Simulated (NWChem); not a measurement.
```json
[
 {"": "A", "SMILES": "CC#C[SiH2]F", "formula": "C3H5FSi", "geometry optimised at": "B3LYP/6-31G* (spherical d)"},
 {"": "B", "SMILES": "C=C[Si](C)(C)C", "formula": "C5H12Si", "geometry optimised at": "PBE0/def2-SVP"},
 {"": "C", "SMILES": "F/C(Cl)=C(\\C)Cl", "formula": "C3H3Cl2F", "geometry optimised at": "PBE0/def2-SVP"},
 {"": "D", "SMILES": "C#CC[SiH2]F", "formula": "C3H5FSi", "geometry optimised at": "PBE0/def2-SVP"}
]
```

Task: Rank by solvation free energy in water, lowest first, as NWChem gives it at PBE0/def2-SVP with SMD on gas-phase geometries. Flexible species stand in one conformer each, which need not be the lowest.

Result: D (-1.0 kcal/mol), A (0.3 kcal/mol), C (1.5 kcal/mol), B (3.8 kcal/mol)
